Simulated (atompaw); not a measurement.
Nd (Z = 60): PAW (atompaw) pseudisation with PBE, scalar-relativistic reference atom.

* Element: neodymium
* Generator: atompaw 4.2.0.5
* Type: PAW
* Functional: PBE
* Relativity: scalar-relativistic
* Frozen core: [Kr] 4d10 4f3
* Valence charge: 11
* Reference configuration: 5s2 5p6 5d1 6s1.5 6p0.5
* Partial waves: 5s (bound): rc 1.80 bohr; 6s (bound): rc 2.60 bohr; 5p (bound): rc 2.00 bohr; 6p (bound): rc 2.55 bohr; 5d (bound): rc 2.80 bohr; 5d channel at 1.3 Ry: rc 2.80 bohr
* Local potential: ultrasoft scheme with l = 3 at 0.5 Ry, radius 2.75 bohr
* Core correction: smooth core density matched at 1.40 bohr
* Augmentation charge: sinc compensation charge, radius 2.65 bohr; PAW radius 2.80 bohr; waves and projectors: custom rrkj vanderbiltortho

All-electron outer shells of the reference configuration (PBE, scalar-relativistic, ld1.x):

```json
{"shell": "4d", "level (eV)": "-123.74", "outermost node (bohr)": "0.29", "outermost maximum (bohr)": "0.62"}
{"shell": "5s", "level (eV)": "-44.31", "outermost node (bohr)": "0.72", "outermost maximum (bohr)": "1.31"}
{"shell": "5p", "level (eV)": "-25.28", "outermost node (bohr)": "0.77", "outermost maximum (bohr)": "1.48"}
{"shell": "4f", "level (eV)": "-7.51", "outermost node (bohr)": "–", "outermost maximum (bohr)": "0.65"}
{"shell": "6s", "level (eV)": "-4.21", "outermost node (bohr)": "1.73", "outermost maximum (bohr)": "3.60"}
{"shell": "5d", "level (eV)": "-3.41", "outermost node (bohr)": "0.87", "outermost maximum (bohr)": "2.08"}
{"shell": "6p", "level (eV)": "-1.62", "outermost node (bohr)": "2.06", "outermost maximum (bohr)": "4.74"}
```

Calculated quality:

```json
{
  "Cutoffs needed": "18 Ry and 35 Ry (the cutoffs (Ry, on a coarse ladder) from which the occupation-weighted sum of valence levels, in a spherical-Bessel basis at the reference potential, stays within 10 and 1 mRy of its value at 400 Ry)",
  "Ghost test": "no extra level below or beside the all-electron valence levels (s, p, d, f tested) (spherical-Bessel basis up to 400 Ry, 20 bohr box)",
  "Lowest eigenvalue of the overlap operator": "0.09 (s channel)",
  "Overlap eigenvalues printed by atompaw (projector basis)": "0.0572, 0.067, 0.157, 11.8, 12.8, 40.7",
  "Share of each valence orbital outside the PAW sphere": "5s 1 %, 6s 85 %, 5p 5 %, 6p 96 %, 5d 42 %"
}
```

Generation and tests took about 15 s on one core of a shared server CPU.
